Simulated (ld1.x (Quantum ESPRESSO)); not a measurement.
## LDA (PZ) ultrasoft dataset for Bk (Z = 97), scalar-relativistic all-electron reference.

```json
{"Element": "Bk (Z = 97)", "Generator": "ld1.x (Quantum ESPRESSO) 7.5", "Type": "ultrasoft", "Functional": "LDA (PZ)", "Relativity": "scalar-relativistic", "Frozen core": "[Xe] 4f14 5d10", "Valence charge": "19", "Reference configuration": "5f9 6s2 6p6 6d0 7s2 7p0", "Partial waves": "6s (bound): rcut 2.05, rcutus 2.25 bohr; 7s (bound): rcut 2.05, rcutus 2.25 bohr; 6p (bound): rcut 2.65, rcutus 3.25 bohr; 7p (bound, empty): rcut 2.65, rcutus 3.25 bohr; 6d (bound, empty): rcut 2.25, rcutus 2.85 bohr; 6d channel at 4.1 Ry: rcut 2.25, rcutus 2.85 bohr; 5f (bound): rcut 0.80, rcutus 1.05 bohr; 5f channel at 0.1 Ry: rcut 0.80, rcutus 1.05 bohr", "Local potential": "all-electron potential smoothed inside 1.55 bohr (lloc = -1)", "Core correction": "Bessel-smoothed model core, default radius (core density twice the valence density)", "Augmentation charge": "PSQ, inside the norm-conserving radii"}
```

All-electron outer shells of the reference configuration (LDA (PZ), scalar-relativistic, ld1.x):

| shell | level (eV) | outermost node (bohr) | outermost maximum (bohr) |
| --- | --- | --- | --- |
| 5p | -252.33 | 0.37 | 0.64 |
| 5d | -121.41 | 0.39 | 0.71 |
| 6s | -54.72 | 0.70 | 1.21 |
| 6p | -23.93 | 0.80 | 1.47 |
| 7s | -4.14 | 1.59 | 3.28 |
| 5f | -3.73 | 0.39 | 0.89 |
| 6d | -1.08 | 0.96 | 2.43 |
| 7p | -0.95 | 2.08 | 5.08 |

(1) What does a ghost test show?

(2) Is the overlap operator S = 1 + Σ q|β⟩⟨β| positive definite (Bessel basis up to 400 Ry)?

Answers

(1) Ghost state, extra bound levels that the all-electron valence spectrum of the same l lacks: s at -53.7 eV (p not tested). A true bound ghost makes a file unfit for plane-wave use.

(2) No: its lowest eigenvalue is -0.678, in the p channel, so the generalised eigenproblem breaks down once the basis is large enough.

Its largest configuration-test error is -6.0 meV (5f9 6s2 6p6 6d0 7s1 7p0). Test run stopped at test 2 of 9 (negative rho).

Its overlap operator is not positive definite in a basis up to 400 Ry (lowest eigenvalue p -0.68), so the file is unfit for use: the generalised eigenproblem breaks down once the basis is large enough, and its test numbers describe a broken file.

Timing: the run behind this took 2.4 s on one thread (processor not recorded).
